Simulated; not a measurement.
Results of a calculation; reference values are marked as such.
Question: These are the eigenvalues of the occupied orbitals of an atom or ion with whole-number occupations (hartree). Code: a radial shooting solver on a logarithmic mesh with Libxc functionals. Model: scalar-relativistic Kohn-Sham, exchange-only LDA, spin-polarised, spherical densities, point nucleus.

orbital  eigenvalue
1s up     -4447.536
1s down   -4447.506
2s up     -977.0788
2s down   -976.1901
2p up     -842.3427
2p down   -841.5676
3s up     -365.4845
3s down   -364.3984
3p up     -327.2772
3p down   -326.2242
3d up     -297.8485
3d down   -296.5613

Which element is it, and in what charge state? The configuration may be excited. Open shells, if any, are filled with parallel spins first.

Answer: Z = 92, uranium, charge +68: U68+ in [Ar] 3d6. The list shows which subshells hold electrons but not how many an open one holds; the 1s level, -4447.5 hartree, gives Z - s = 94.3 by -(Z - s)^2/2, which with screening and relativity narrows Z to a few neighbours, and the depths of the outer levels then fix element, charge and occupations together.

Time and hardware: the run behind this took 0.25 s on one thread (processor not recorded).
